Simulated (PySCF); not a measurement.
Screening by computed properties: pick the candidate that meets the target.

Each SMILES stands for a single optimised conformer of the isolated species, non-relativistic unless stated. Electronic properties by PySCF.

Dipoles, sizes and rotational constants follow the conformer. The torsions of the flexible species, by atom-mapped SMILES:
- `[PH2:1][c:2]1[cH:3][cH:4][cH:5][cH:6][cH:7]1`: H–P1–C2–C3 138°, H–P1–C2–C3 45°
- `[CH2:1]=[CH:2]/[C:3]([CH2:4][C:5]([CH3:6])([CH3:7])[CH3:8])=[N:9]/[NH2:10]`: C1–C2–C3–C4 -7°, C2–C3–C4–C5 -93°, C3–C4–C5–C6 -61°, H–N10–N9–C3 159°, H–N10–N9–C3 21°
- `[CH3:1][CH2:2]/[C:3]([CH3:4])=[N:5]/[N:6]=[CH:7]/[CH:8]([CH3:9])[CH3:10]`: C1–C2–C3–C4 -66°, C3–N5–N6–C7 100°, N6–C7–C8–C9 123°
- `[CH3:1][C:2]([CH3:3])([SiH3:4])[CH2:5][SiH2:6][SiH3:7]`: C1–C2–C5–Si6 -57°, C2–C5–Si6–Si7 -133°

Task: Wanted: dipole moment between 1.5 D and 2 D (PBE0/pcSseg-1) and HOMO energy above -7 eV (PBE0/pcSseg-1), at GFN2-xTB geometries. Which candidate meets both?
A. `CC(C)([SiH3])C[SiH2][SiH3]`
B. `Pc1ccccc1`
C. `C=C/C(CC(C)(C)C)=N/N`
D. `CC/C(C)=N/N=C/C(C)C`

Result: D. Computed values:
```
                   species  dipole moment  HOMO energy
CC(C)([SiH3])C[SiH2][SiH3]         0.54 D     -7.60 eV
                 Pc1ccccc1         1.09 D     -6.74 eV
       CC/C(C)=N/N=C/C(C)C         1.90 D     -6.57 eV
      C=C/C(CC(C)(C)C)=N/N         2.10 D     -6.03 eV
```

Task: Wanted: HOMO–LUMO gap between 6 eV and 7 eV (PBE0/pcSseg-1) and smallest rotational constant above 0.7 GHz (GFN2-xTB), at GFN2-xTB geometries. Which candidate meets both?
A. `C=C/C(CC(C)(C)C)=N/N`
B. `Pc1ccccc1`
C. `CC/C(C)=N/N=C/C(C)C`
D. `CC(C)([SiH3])C[SiH2][SiH3]`

Result: B. Computed values:
```csv
species,HOMO–LUMO gap,smallest rotational constant
C=C/C(CC(C)(C)C)=N/N,5.55 eV,0.777 GHz
Pc1ccccc1,6.30 eV,1.213 GHz
CC/C(C)=N/N=C/C(C)C,6.69 eV,0.465 GHz
CC(C)([SiH3])C[SiH2][SiH3],7.51 eV,0.576 GHz
```

Cost: 4 timed runs behind this (PBE0/pcSseg-1 NMR shielding; inputs of 14 to 26 atoms) took 19 s to 2.8 min of wall time each, on one thread of Arm Neoverse V1 or Intel Xeon at 2.5 GHz (where recorded). Some hosts were shared with other jobs, which can slow a run.
